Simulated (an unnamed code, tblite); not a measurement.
Isomers of Rb2Cl3⁻ (singlet), found by a short tight-binding search and relaxed with PBE0-D4/def2-SVPD in the unnamed code.

In the def2 sets Rb takes a core potential, while STO-3G treats all electrons; there is no spin–orbit coupling. The xTB rows come from tblite. Correlated methods freeze 15 core orbitals; core or outer-core shells of Rb are correlated, in sets that lack core-valence functions.

Other spin states weren't relaxed.

A:

Cartesian coordinates in Å:
```
Rb 0.750 -1.604 -0.172
Rb -0.750 1.604 0.172
Cl 1.243 0.337 2.268
Cl 1.121 0.763 -2.228
Cl -2.364 -1.101 -0.040
```

B:

```xyz
5

Rb   -0.8564   -2.1151   -2.0700
Rb    0.3319    0.8268    0.8019
Cl   -2.5188   -0.6114   -0.0908
Cl    1.1857    2.8885    2.8739
Cl    1.8575   -0.9888   -1.5150
```

C:

```xyz
5

Rb   -2.841   -0.035    1.243
Rb    2.831    0.023   -1.266
Cl   -5.549   -0.054    2.503
Cl   -0.024   -0.024   -0.055
Cl    5.584    0.090   -2.424
```

Task: Estimate their order by electronic energy at CCSD(T)/def2-TZVPPD, counted from the lowest.

Result: A (0.00) < B (0.18) < C (0.20), in eV. Gaps under about 2 kJ/mol are ties within the noise of geometry and basis.

Task: Do the other levels pick the same lowest one?

Result: Not GFN1-xTB, GFN2-xTB. Energies above each level's lowest (eV):

```csv
level,A,B,C
GFN1-xTB,0.01,0.00,0.39
GFN2-xTB,0.34,0.19,0.00
HF/STO-3G,0.00,0.39,0.49
HF/def2-TZVPD,0.00,0.09,0.04
HF/def2-TZVPPD,0.00,0.09,0.03
PBE-D4/def2-TZVPD,0.00,0.15,0.18
r2SCAN-D4/def2-TZVPD,0.00,0.19,0.23
r2SCANh-D4/def2-TZVPD,0.00,0.19,0.23
PBE0-D4/def2-TZVPD,0.00,0.16,0.18
CAM-B3LYP-D4/def2-TZVPD,0.00,0.16,0.18
PBE-QIDH/def2-TZVPD,0.00,0.16,0.17
MP2/def2-TZVPD,0.00,0.19,0.22
MP2/def2-TZVPPD,0.00,0.19,0.22
CCSD/def2-TZVPPD,0.00,0.17,0.18
CCSD(T)/def2-TZVPPD,0.00,0.18,0.20
```
Point groups (tolerance 0.1 Å): A D3h, B C2v, C not assigned. Lower isomers may exist.

Run times (inputs of 5 atoms) on Intel Xeon at 2.5 GHz, for example: PBE-D4/def2-TZVPD single point in the unnamed code (3 runs), 14 to 22 s each on 4 threads; CAM-B3LYP-D4/def2-TZVPD single point in the unnamed code (3 runs), 21 to 31 s each on 4 threads; CCSD(T)/def2-TZVPPD single point in the unnamed code (3 runs), 5.6 to 7.6 min each on 4 threads. The hosts were shared, and the unnamed code was a development build.
